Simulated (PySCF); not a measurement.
A failing input for At³⁺

```python
from pyscf import gto, scf, mp

mol = gto.M(
    atom='At 0 0 0',
    basis='def2-svpd',
    ecp={'At': 'def2-svpd'},
    charge=3,
    spin=2,
    verbose=4,
)
mf = scf.UHF(mol)
mf = mf.sfx2c1e()
mf.kernel()
mp.MP2(mf, frozen=4).kernel()
mf.dip_moment()
print('orbital energies (hartree):', [e[max(0, n-3):n+3].round(4) for e, n in zip(mf.mo_energy, mol.nelec)])
```

```bash
$ OMP_NUM_THREADS=1 python input.py
```

The log, shortened:

```
[earlier lines left out]
damping factor = 0
level_shift factor = 0
DIIS = <class 'pyscf.scf.diis.CDIIS'>
diis_start_cycle = 1
diis_space = 8
diis_damp = 0
SCF conv_tol = 1e-09
SCF conv_tol_grad = None
SCF max_cycles = 50
direct_scf = True
direct_scf_tol = 1e-13
number electrons alpha = 12  beta = 10

******** <class 'pyscf.x2c.sfx2c1e.SpinFreeX2CHelper'> ********
approx = 1e
xuncontract = 1
Set gradient conv threshold to 3.16228e-05
Traceback (most recent call last):
  File "input.py", line 13, in <module>
    mf.kernel()
  File "<string>", line 2, in kernel
  File "pyscf/scf/hf.py", line 2099, in scf
    kernel(self, self.conv_tol, self.conv_tol_grad,
  File "pyscf/scf/hf.py", line 131, in kernel
    h1e = mf.get_hcore(mol)
          ^^^^^^^^^^^^^^^^^
  File "pyscf/x2c/sfx2c1e.py", line 93, in get_hcore
    hcore = self.with_x2c.get_hcore(mol)
            ^^^^^^^^^^^^^^^^^^^^^^^^^^^^
  File "pyscf/x2c/sfx2c1e.py", line 172, in get_hcore
    raise NotImplementedError
NotImplementedError
```

**Question.** Which setting is at fault, why, and what does a mended input give?

**Answer.** The spin-free X2C (on): spin-free X2C needs an all-electron basis and cannot be joined with a core potential. With this edit
```diff
- mf = mf.sfx2c1e()
```
the run finishes: E(SCF) = -259.376501 Eh, 7 cycles, E(MP2) − E(SCF) = -0.04320 Eh, ⟨S²⟩ = 2.005.

No search for the lowest solution was made.
